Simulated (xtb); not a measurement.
C₃H₉OSi, charge +1, singlet, geometry from GFN2-xTB (a state made from the parent by changing its charge), atoms displaced at random by about 0.1 Å a coordinate; xtb with GFN2-xTB.

xtb was given this input:
```
$ xtb mol.xyz --gfn 2 --chrg 1 --opt --json

# file mol.xyz
14

C      1.36062097    -1.64855307    -0.20616108
C      1.90438846    -0.06252069    -0.15778797
O      0.72199996     0.63273561    -0.00731207
Si    -0.80683846     1.05470171     0.21691052
C     -2.01167613    -0.36980310     0.07894049
H      2.33416827    -2.13670942    -0.59121433
H      0.82269914    -1.73361272    -1.25180725
H      1.06614713    -1.93331093     0.56267522
H      2.53175046     0.10522442     0.65756978
H      2.10141708     0.36804304    -1.11503623
H     -0.93386525     2.19655160     0.53264418
H     -2.55279591    -0.46767670    -0.95884034
H     -1.71333017    -1.51844915     0.36611937
H     -3.09099598    -0.07650065     0.69519677
```

It wrote (shortened):

```
   ID    Z sym.   atoms
    1    6 C      1, 2, 5
    2    8 O      3
    3   14 Si     4
    4    1 H      6-14

           -------------------------------------------------
          |                Calculation Setup                |
           -------------------------------------------------

           -------------------------------------------------
          |                 G F N 2 - x T B                 |
           -------------------------------------------------

          ...................................................
          :                      SETUP                      :
          :.................................................:
          :  # basis functions                  35          :
          :  # atomic orbitals                  34          :
          :  # shells                           20          :
          :  # electrons                        30          :
          :  max. iterations                   250          :
          :  Hamiltonian                  GFN2-xTB          :
          :  restarted?                      false          :
          :  GBSA solvation                  false          :
          :  PC potential                    false          :
          :  electronic temp.          300.0000000     K    :
          :  accuracy                    1.0000000          :
          :  -> integral cutoff          0.2500000E+02      :
          :  -> integral neglect         0.1000000E-07      :
          :  -> SCF convergence          0.1000000E-05 Eh   :
          :  -> wf. convergence          0.1000000E-03 e    :
          :  Broyden damping             0.4000000          :
          :  net charge                          1          :
          :  unpaired electrons                  0          :
          ...................................................

 iter      E             dE          RMSdq      gap      omega  full diag
   1    -16.4581759 -0.164582E+02  0.751E+00    5.24       0.0  T
   2    -16.5434510 -0.852751E-01  0.680E+00    3.32       1.0  T
   3    -16.5514656 -0.801460E-02  0.406E+00    3.67       1.0  T
   4    -16.5420050  0.946060E-02  0.161E+00    2.73       1.0  T
   5    -16.5535187 -0.115137E-01  0.568E-01    3.53       1.0  T
   6    -16.5550289 -0.151018E-02  0.168E-01    3.37       1.0  T
   7    -16.5550906 -0.617183E-04  0.119E-01    3.38       1.0  T
   8    -16.5551019 -0.112610E-04  0.390E-02    3.40       1.0  T
   9    -16.5551027 -0.837312E-06  0.223E-02    3.38       1.2  T
  10    -16.5551055 -0.277138E-05  0.589E-03    3.39       4.5  T
  11    -16.5551055  0.185150E-07  0.210E-03    3.39      12.7  T
  12    -16.5551055  0.237209E-07  0.238E-03    3.39      11.2  T
  13    -16.5551055 -0.605783E-07  0.302E-04    3.39      88.6  T
  14    -16.5551055 -0.908322E-10  0.167E-04    3.39     160.3  T

   *** convergence criteria satisfied after 14 iterations ***

         :::::::::::::::::::::::::::::::::::::::::::::::::::::
         ::                     SUMMARY                     ::
         :::::::::::::::::::::::::::::::::::::::::::::::::::::
         :: total energy             -16.260795740796 Eh    ::
         :: gradient norm              0.669297471251 Eh/a0 ::
         :: HOMO-LUMO gap              3.388419433810 eV    ::
         ::.................................................::
         :: SCC energy               -16.555086623306 Eh    ::
         :: -> isotropic ES            0.112272100699 Eh    ::
         :: -> anisotropic ES         -0.012939677976 Eh    ::
         :: -> anisotropic XC         -0.000296340224 Eh    ::
         :: -> dispersion             -0.006776053336 Eh    ::
         :: repulsion energy           0.294290882509 Eh    ::
         :: add. restraining           0.000000000000 Eh    ::
         :: total charge               1.000000000000 e     ::
         :::::::::::::::::::::::::::::::::::::::::::::::::::::

      -----------------------------------------------------------
     |                   =====================                   |
     |                        A N C O P T                        |
     |                   =====================                   |
     |               Approximate Normal Coordinate               |
     |                Rational Function Optimizer                |
      -----------------------------------------------------------
      -----------------------------------------------------------
     |                   =====================                   |
     |                        A N C O P T                        |
     |                   =====================                   |
     |               Approximate Normal Coordinate               |
     |                Rational Function Optimizer                |
      -----------------------------------------------------------

          ...................................................
          :                      SETUP                      :
          :.................................................:
          :   optimization level            normal          :
          :   max. optcycles                   200          :
          :   ANC micro-cycles                  20          :
          :   degrees of freedom                36          :
          :.................................................:
          :   RF solver                   davidson          :
          :   write xtbopt.log                true          :
          :   linear?                        false          :
          :   energy convergence         0.5000000E-05 Eh   :
          :   grad. convergence          0.1000000E-02 Eh/α :
          :   maxmium RF displ.          1.0000000          :
          :   Hlow (freq-cutoff)         0.1000000E-01      :
          :   Hmax (freq-cutoff)         5.0000000          :
          :   S6 in model hess.         20.0000000          :
          ...................................................

[...]
 * total energy  :   -16.3998092 Eh     change       -0.1390134E+00 Eh
 * total energy  :   -16.4264483 Eh     change       -0.2663915E-01 Eh
 * total energy  :   -16.4291077 Eh     change       -0.2659400E-02 Eh
 * total energy  :   -16.4294847 Eh     change       -0.3769840E-03 Eh
 * total energy  :   -16.4296428 Eh     change       -0.1580945E-03 Eh
 * total energy  :   -16.4297284 Eh     change       -0.8562187E-04 Eh
 * total energy  :   -16.4297827 Eh     change       -0.5421913E-04 Eh
 * total energy  :   -16.4298222 Eh     change       -0.3956540E-04 Eh
 * total energy  :   -16.4298438 Eh     change       -0.2154235E-04 Eh
 * total energy  :   -16.4298559 Eh     change       -0.1216479E-04 Eh
 * total energy  :   -16.4298626 Eh     change       -0.6665063E-05 Eh
 * total energy  :   -16.4298671 Eh     change       -0.4489912E-05 Eh
   *** GEOMETRY OPTIMIZATION CONVERGED AFTER 13 ITERATIONS ***
         :: total energy             -16.429867078352 Eh    ::
[...]
         :: repulsion energy           0.205047042126 Eh    ::
         :: add. restraining           0.000000000000 Eh    ::
         :: total charge               1.000000000000 e     ::
         :::::::::::::::::::::::::::::::::::::::::::::::::::::

           -------------------------------------------------
          |                Property Printout                |
           -------------------------------------------------

    * Orbital Energies and Occupations

         #    Occupation            Energy/Eh            Energy/eV
      -------------------------------------------------------------
         1        2.0000           -0.9813629             -26.7042
       ...           ...                  ...                  ...
         3        2.0000           -0.7944767             -21.6188
         4        2.0000           -0.7629525             -20.7610
         5        2.0000           -0.7300837             -19.8666
         6        2.0000           -0.7281760             -19.8147
         7        2.0000           -0.7200717             -19.5941
         8        2.0000           -0.6902472             -18.7826
         9        2.0000           -0.6571190             -17.8811
        10        2.0000           -0.6559290             -17.8487
        11        2.0000           -0.6436778             -17.5154
        12        2.0000           -0.6340011             -17.2520
        13        2.0000           -0.6129269             -16.6786
        14        2.0000           -0.6084121             -16.5557
        15        2.0000           -0.5929308             -16.1345 (HOMO)
        16                         -0.4482703             -12.1981 (LUMO)
        17                         -0.3744511             -10.1893
        18                         -0.3626521              -9.8683
        19                         -0.2833866              -7.7113
        20                         -0.2765278              -7.5247
        21                         -0.1675480              -4.5592
        22                         -0.0953325              -2.5941
        23                         -0.0320910              -0.8732
        24                          0.0108845               0.2962
        25                          0.0128879               0.3507
        26                          0.0197310               0.5369
       ...                                ...                  ...
        34                          0.7740544              21.0631
      -------------------------------------------------------------
                  HL-Gap            0.1446605 Eh            3.9364 eV
             Fermi-level           -0.5206005 Eh          -14.1663 eV

     #   Z          covCN         q      C6AA      α(0)
     1   6 C        3.751    -0.139    23.243     6.875
     2   6 C        3.685     0.057    19.819     6.374
     3   8 O        1.620    -0.218    17.657     5.672
     4  14 Si       2.585     0.597   171.105    28.708
     5   6 C        3.651    -0.206    24.955     7.175
     6   1 H        0.925     0.093     1.847     2.125
     7   1 H        0.925     0.069     2.101     2.267
     8   1 H        0.925     0.067     2.116     2.275
     9   1 H        0.924     0.100     1.787     2.090
    10   1 H        0.924     0.098     1.808     2.103
    11   1 H        0.924     0.078     2.000     2.211
    12   1 H        0.924     0.134     1.504     1.918
    13   1 H        0.924     0.143     1.442     1.878
    14   1 H        0.924     0.129     1.543     1.943

 Mol. C6AA /au·bohr⁶  :       1843.600089
 Mol. C8AA /au·bohr⁸  :      59419.560957
 Mol. α(0) /au        :         73.612770

Wiberg/Mayer (AO) data.
largest (>0.10) Wiberg bond orders for each atom

 ---------------------------------------------------------------------------
     #   Z sym  total        # sym  WBO       # sym  WBO       # sym  WBO
 ---------------------------------------------------------------------------
     1   6 C    3.983 --     2 C    1.022     8 H    0.982     7 H    0.981
                             6 H    0.971
     2   6 C    3.879 --     1 C    1.022     9 H    0.956    10 H    0.956
                             3 O    0.893
     3   8 O    2.574 --     4 Si   1.555     2 C    0.893
     4  14 Si   3.730 --     3 O    1.555     5 C    1.067    11 H    0.871
     5   6 C    3.981 --     4 Si   1.067    14 H    0.940    12 H    0.930
                            13 H    0.922
     6   1 H    0.990 --     1 C    0.971
     7   1 H    0.995 --     1 C    0.981
     8   1 H    0.995 --     1 C    0.982
     9   1 H    0.990 --     2 C    0.956
    10   1 H    0.991 --     2 C    0.956
    11   1 H    0.993 --     4 Si   0.871
    12   1 H    0.982 --     5 C    0.930
    13   1 H    0.980 --     5 C    0.922
    14   1 H    0.983 --     5 C    0.940
 ---------------------------------------------------------------------------

Topologies differ in total number of bonds
Writing topology from bond orders to xtbtopo.mol

molecular dipole:
                 x           y           z       tot (Debye)
 q only:       -1.026       0.311       0.118
   full:       -1.157       0.469       0.156       3.198
molecular quadrupole (traceless):
                xx          xy          yy          xz          yz          zz
 q only:        8.829      -3.455      -1.518      -1.994       1.431      -7.311
  q+dip:        8.185      -2.761      -1.151      -1.707       1.535      -7.034
   full:        7.506      -4.302      -2.485      -1.802       0.915      -5.020

optimized geometry written to: xtbopt.xyz

           -------------------------------------------------
          | TOTAL ENERGY              -16.429867078352 Eh   |
          | GRADIENT NORM               0.000976339923 Eh/α |
          | HOMO-LUMO GAP               3.936412672124 eV   |
           -------------------------------------------------

normal termination of xtb
```
